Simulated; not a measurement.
Input (B2PLYP/def2-TZVPD):

Input:
```yaml
crystal:
  periodic: [false, false, false]
  atoms:
    - {symbol: La, position_ang: [0.09312442, -0.49573003, -0.61889396]}
    - {symbol: Br, position_ang: [-0.25941605, 2.21777587, -0.97675781]}
    - {symbol: Br, position_ang: [0.10775627, -1.41044410, 1.98467084]}
basis:
  gaussian:
    orbitals: def2-TZVPD
hamiltonian:
  xc: {name: B2PLYP}
total_charge: -1
magnetization: {spin_polarized: false}
correlation: {electrons: outside_noble_gas}
```

End of the output:

```
integrals: 0.19 GiB planned
1080 factors; integrals over basis functions are off by at most 9.8e-4 eV
mean field: 0.85 GiB planned
mean field evaluation 1: about -140926.5682 eV, gradient 1.2e1 eV
mean field evaluation 2: about -140926.6513 eV, gradient 1.2e1 eV
mean field evaluation 4: about -140927.0285 eV, gradient 1.3e0 eV
mean field evaluation 8: about -140927.0480 eV, gradient 9.0e-2 eV
mean field evaluation 16: about -140927.0481 eV, gradient 5.2e-4 eV
mean field -140927.04808600 eV, -5178.9734933765 hartree, gradient 2.9e-6 eV, S^2 0.000000; 0 other end points of the search recorded, 0 dependent functions left out; unrestricted orbitals would lower it
32 core orbitals not correlated
reference -140927.04821355 eV, -5178.9734980639 hartree; 9, 9 occupied and 116, 116 virtual orbitals, 1080 factors
second order -12.76352812 eV of doubles, -0.00000000 eV of singles
Total energy: -140930.49436615 eV, -5179.1001418358 hartree
```

This state (charge -1, singlet) is run at the relaxed geometry of the species with charge 0 and multiplicity 2.
